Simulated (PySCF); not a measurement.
This PySCF input asks for the NMR shieldings of `C[C@@H](F)[C@H](F)Br`, C₃H₅BrF₂; the geometry comes from GFN2-xTB.

```python
import basis_set_exchange as bse
import numpy as np
from pyscf import gto, dft
from pyscf.prop import nmr

atoms = """
C     1.296162    0.172827    0.183537
C     0.049025   -0.539537   -0.308155
F     0.004765   -1.800910    0.250948
C    -1.251647    0.151411    0.100184
F    -2.313082   -0.459589   -0.468504
Br   -1.266562    2.011765   -0.485741
H     1.224731    0.366459    1.251898
H     2.157819   -0.465547    0.004006
H     1.437095    1.110840   -0.344606
H     0.061554   -0.685982   -1.396174
H    -1.394435    0.140933    1.186645
"""
names = dict.fromkeys(["C", "F", "Br", "H"], "pcSseg-1")
basis = {el: gto.basis.parse(bse.get_basis(n, elements=[el], fmt="nwchem")) for el, n in names.items()}
mol = gto.M(atom=atoms, basis=basis, charge=0, verbose=0)
mf = dft.RKS(mol, xc="PBE0")
mf.grids.level = 2
mf.grids.alignment = dft.numint.BLKSIZE   # the property module wants whole blocks of grid points
mf.conv_tol = 1e-9
mf.kernel()

calc = nmr.RKS(mf)   # GIAO
C = mf.mo_coeff
Co = C[:, mf.mo_occ > 0]
resp = mf.gen_response(singlet=True, hermi=2)
def vind(x):   # induced exchange potential for any number of trial vectors
    d = np.einsum("pi,xij,qj->xpq", C, 2 * x.reshape(-1, C.shape[1], Co.shape[1]), Co, optimize=True)
    return np.einsum("xpq,pi,qj->xij", resp(d - d.transpose(0, 2, 1)), C, Co, optimize=True).ravel()
mo1, _ = nmr.rhf.solve_mo1(calc, with_cphf=vind)
sigma = calc.kernel(mo1)
for i, s in enumerate(sigma):   # ppm
    print("%2d %-2s %9.2f" % (i, mol.atom_pure_symbol(i), np.trace(s) / 3))
```

**Question.** What are the results?

**Answer.** 
```
 0 C     166.31
 1 C      90.60
 2 F     373.97
 3 C      73.52
 4 F     329.25
 5 Br   2055.95
 6 H      30.44
 7 H      30.09
 8 H      30.00
 9 H      26.58
10 H      25.16
```

These numbers come from an equivalent density-fitted implementation of the same equations, which agrees with the script to about 0.01 ppm for H and up to a few tenths of a ppm for heavy atoms, so last digits may differ.

Relativistic effects, spin–orbit coupling among them, are left out; they matter for Br and for the light atoms bonded to it.

Size and cost of the density-fitted run: 151 basis functions, 26 s wall time on 1 thread of an Intel Xeon, shared host; peak memory 0.7 GiB.
